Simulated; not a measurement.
`[CH3][Sn]([OH])([Cl])[Cl]` + `CB1CS1` → `[CH3][Sn]([CH3])([Cl])[Cl]` + `OB1CS1` at 500 K and 1 bar (redistribution).

Gas-phase electronic energies from the program, PBE0-D4/def2-TZVP geometries. CCSD(T)/CBS is the MP2 limit (def2-TZVPP, def2-QZVPP) plus CCSD(T) − MP2 in def2-TZVPP, frozen cores. Elements past krypton have def2 core potentials. For Sn outer-core shells are correlated without core-valence functions, which leaves a few kJ/mol of doubt a bond. Each species was taken in one conformer, which may not be the lowest.

| species | CCSD(T)/CBS energy (Eh) | H − E (kJ/mol) | S (J/(mol·K)) |
| --- | --- | --- | --- |
| `[CH3][Sn]([OH])([Cl])[Cl]` | -1249.34724 | 188.7 | 476.3 |
| `CB1CS1` | -501.69308 | 214.4 | 354.0 |
| `[CH3][Sn]([CH3])([Cl])[Cl]` | -1213.41687 | 252.1 | 481.7 |
| `OB1CS1` | -537.64757 | 153.0 | 326.7 |

H − E and S are ideal-gas, rigid-rotor, harmonic terms from PBE0-D4/def2-TZVP, for one conformer and one mirror image of each species. 1 Eh = 2625.50 kJ/mol, R = 8.31446 J/(mol·K).

**Question.** By hand: ΔE, ΔH, ΔS and ΔG.

**Answer.** ΔE = (-1213.41687) + (-537.64757) − (-1249.34724) − (-501.69308) = -0.02412 Eh = -63.3 kJ/mol. Δ(H − E) = 252.1 + 153.0 − 188.7 − 214.4 = 2.0, so ΔH = -61.3 kJ/mol. ΔS = 481.7 + 326.7 − 476.3 − 354.0 = -21.9 J/(mol·K). ΔG = -61.3 − 500 × (-21.9)/1000 = -50.3 kJ/mol.

**Question.** By hand: the equilibrium constant, and the temperature at which ΔG would vanish if ΔH and ΔS stayed fixed.

**Answer.** log₁₀ K = −ΔG/(RT ln 10) = 5.3. ΔG = 0 at ΔH/ΔS = 2799 K, far beyond where these terms or the molecules hold.

ΔH outweighs TΔS. A doubt of 5 kJ/mol in ΔE shifts log₁₀ K by 0.5 here. Other conformers and mirror images would add mixing entropy, several J/(mol·K) or more a flexible species. Modes under 60 cm⁻¹, often nearly free rotors, make the harmonic entropy too high. These are equilibria of isolated gas molecules and say nothing of rates. Largest T1 diagnostic: 0.014 (customary marks: 0.02 for closed shells, 0.045 for open ones).

Wall-clock times of runs on species here (7 to 11 atoms): PBE0-D4/def2-TZVPP single point (4 runs), 2.1 to 4.4 s each on 2 to 4 threads, plus one NVIDIA H100 GPU for one of the runs; PBE0-D4/def2-TZVP vibrational analysis (4 runs), 79 s to 2.9 min each on 2 to 4 threads, plus one NVIDIA H100 GPU for one of the runs. They ran on various AMD EPYC and Arm Neoverse processors (where recorded). Some hosts and some GPUs were shared with other jobs. The program was a development build.
